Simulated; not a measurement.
`CB[CH2][SbH][GaH][OH]` + H₂Se → `[OH][GaH][SeH]` + `CB[CH2][SbH2]`  (cleavage of the Ga–Sb bond)

Isolated molecules relaxed with PBE0-D4/def2-TZVP; ΔE leaves out vibrations. CBS: MP2 limit from def2 TZ/QZ plus the TZ coupled-cluster correction, frozen cores. Functionals use def2-TZVPP. Elements past krypton have def2 core potentials. For Ga, Sb, Se outer-core shells are correlated without core-valence functions, which leaves a few kJ/mol of doubt a bond. Scalar relativity is left out up to krypton. Each species was taken in one conformer, which may not be the lowest. Close contacts that the SMILES don't draw, and that count in the energies: H···Ga 2.02 Å in `CB[CH2][SbH][GaH][OH]`.

```csv
level,ΔE (kJ/mol)
PBE-D4,-1.1
ωB97X-V,-19.3
r2SCAN,-12.0
MP2/def2-QZVPP,2.2
```

Q: What does CCSD(T)/CBS give? (An estimate is asked.)

A: the program gave: -4.4 kJ/mol. The listed levels differ from it by 3.3, -14.9, -7.6, 6.6 kJ/mol.

Largest T1 diagnostic among the species: 0.014.

In def2-TZVPP, CCSD(T) changes the Hartree–Fock value by +52.8 kJ/mol (the triples alone add +8.1 kJ/mol) and MP2 changes it by +61.6 kJ/mol. The D4 term adds +13.6 kJ/mol with B3LYP and +7.5 kJ/mol with PBE0; it sums over pairs of atoms, weighted by their polarisabilities, and B3LYP, whose exchange is more repulsive, gets the larger term. From PBE to PBE0 (25 % exact exchange), in def2-TZVPP and without D4, ΔE moves by −3.1 kJ/mol.

B3LYP here is the variant with VWN-RPA as its local correlation; programs differ in this.

CCSD(T)/CBS has its own doubt, a few kJ/mol and more with outer-core shells, so smaller differences from it don't rank the levels.

Wall-clock times of runs on species here (3 to 15 atoms): PBE-D4/def2-TZVPP single point (4 runs), 0.8 to 9.5 s each on 2 to 4 threads, plus one NVIDIA H100 GPU for one of the runs; CCSD(T)/def2-TZVPP single point (4 runs), 1.4 s to 2.6 min each on 2 to 4 threads, plus one NVIDIA H100 GPU for one of the runs. They ran on various AMD EPYC, Arm Neoverse and Intel Xeon processors. The hosts and some GPUs were shared, and the program was a development build.
